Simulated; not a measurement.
The numbers below are computed, except where a source is named.
Species: I IV. Configuration: [Kr] 4d10 5p2 6p2 (not the ground configuration).

Level of theory: Dirac Kohn-Sham, PBEsol, spin-unpolarised, spherical densities, point nucleus; open shells are shared between the two j in proportion to 2j + 1 (a radial shooting solver on a logarithmic mesh with Libxc functionals).

Energy parts (eV):
part                       energy
total                 -193506.450
kinetic                205101.126
electron-nucleus      -468139.188
Hartree                 74349.043
exchange-correlation    -4817.430

Orbitals (lengths in bohr, moments of r in powers of bohr; <r^-3> diverges for s and p1/2; r(90%) holds 90 % of the orbital's charge):
| orbital | occ. | eigenvalue (eV) | <r^4> | <r^-3> | r(90%) | <r^2> |
|---|---|---|---|---|---|---|
| 1s1/2 | 2 | -32992.12 | 2.645e-06 | - | 0.0490 | 0.001005 |
| 2s1/2 | 2 | -5135.631 | 0.0004497 | - | 0.181 | 0.01614 |
| 2p1/2 | 2 | -4821.992 | 0.0002871 | - | 0.162 | 0.01193 |
| 2p3/2 | 4 | -4523.460 | 0.0003445 | 5228 | 0.169 | 0.01322 |
| 3s1/2 | 2 | -1073.682 | 0.01937 | - | 0.462 | 0.1128 |
| 3p1/2 | 2 | -943.9888 | 0.01846 | - | 0.457 | 0.1075 |
| 3p3/2 | 4 | -887.8062 | 0.02125 | 1005 | 0.474 | 0.1156 |
| 3d3/2 | 4 | -659.1218 | 0.01731 | 160.9 | 0.451 | 0.09725 |
| 3d5/2 | 6 | -647.3023 | 0.01809 | 148.8 | 0.455 | 0.09959 |
| 4s1/2 | 2 | -226.3709 | 0.5590 | - | 1.07 | 0.6168 |
| 4p1/2 | 2 | -181.0323 | 0.6938 | - | 1.13 | 0.6766 |
| 4p3/2 | 4 | -169.9976 | 0.7986 | 197.8 | 1.17 | 0.7259 |
| 4d3/2 | 4 | -96.8472 | 1.491 | 24.44 | 1.37 | 0.9461 |
| 4d5/2 | 6 | -95.0894 | 1.560 | 22.41 | 1.38 | 0.9680 |
| 5p1/2 | 0.666667 | -44.0609 | 26.10 | - | 2.79 | 4.227 |
| 5p3/2 | 1.33333 | -42.2942 | 29.52 | 31.87 | 2.88 | 4.500 |
| 6p1/2 | 0.666667 | -18.3441 | 442.2 | - | 5.62 | 18.05 |
| 6p3/2 | 1.33333 | -17.8699 | 479.6 | 8.682 | 5.73 | 18.80 |

The highest occupied level is 6p3/2 at -17.870 eV. Summed over all electrons, <r^2> = 63.00 bohr^2, which gives a Langevin (diamagnetic) susceptibility term of -49.9 x 10^-6 cm^3/mol.

The calculation behind this needed 0.19 s on one thread of Arm Neoverse N1. The host was shared with other jobs, which can slow a run.
